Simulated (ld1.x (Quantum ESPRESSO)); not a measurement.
# LDA (PZ) RRKJ dataset for Po (Z = 84), scalar-relativistic all-electron reference.

ld1.x (Quantum ESPRESSO) 7.5 input, shortened:

```
&input
   title='Po', zed=84., rel=1, dft='PZ', iswitch=3,
   config='[Xe] 4f14 5d10 6s2 6p1'
 /
 &inputp
   pseudotype=2, tm=.false., lloc=-1, rcloc=1.60,
   nlcc=.true., new_core_ps=.true., rcore=1.00
 /
3
6S  1  0   2.00   0.00  1.90  1.90  0.0
6P  2  1   1.00   0.00  1.55  1.55  0.0
5D  3  2  10.00   0.00  1.05  1.05  0.0
 &test
   configts(1)='5d10 6s2 6p1'
 /
```

All-electron outer shells of the reference configuration (LDA (PZ), scalar-relativistic, ld1.x):

| shell | level (eV) | outermost node (bohr) | outermost maximum (bohr) |
| --- | --- | --- | --- |
| 5s | -201.37 | 0.43 | 0.76 |
| 5p | -135.47 | 0.47 | 0.83 |
| 5d | -62.27 | 0.50 | 0.99 |
| 6s | -44.09 | 0.95 | 1.74 |
| 6p | -30.38 | 1.10 | 2.10 |

Problem. Is a potential produced?

Solution. No. ld1.x (Quantum ESPRESSO) 7.5 stopped with "compute_chi: n is too large": the Bessel-function wave could not be built (negative determinant in compute_phi), and the routine for χ then failed on it.

Run time: the run behind this lasted 0.64 s of wall time on one thread (processor not recorded).
